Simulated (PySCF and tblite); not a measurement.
The numbers below are computed, except where a source is named.
2 diastereomers of C₄H₆F₂O, numbered alike:

```tsv
isomer	SMILES	descriptors (one enantiomer)
A	[F:1][C@H:2]1[CH2:3][O:4][C@H:5]([F:6])[CH2:7]1	2R, 5R
B	[F:1][C@@H:2]1[CH2:3][O:4][C@H:5]([F:6])[CH2:7]1	2S, 5R
```

Protocol: conformer search, at most 6 conformers an isomer, GFN2-xTB geometries, energies CAM-B3LYP/pcSseg-1 (D3(BJ) added where defined), weights at 298.15 K with GFN2-xTB thermal terms. Programs: PySCF with density fitting and tblite.

Task: Rank the isomers by free energy at 298.15 K.

Result: 
```csv
isomer,ΔG (kcal/mol),"ΔE, lowest conformer",conformers,largest weight %,rms dipole (D)
A,0.0,0.0,1,100,1.19
B,1.3,1.2,1,100,2.48
```

ΔG is for one enantiomer.

Task: If they could interconvert freely, what would the mixture hold (chiral isomers as racemates)?

Result: A 90 %, B 10 %. A racemate gains RT ln 2.

Cost: the run behind this (13 atoms in its input) took 1.9 min of wall time on one thread of Arm Neoverse V1, with a peak memory of 0.83 GiB. The host was shared with other jobs, which can slow a run.
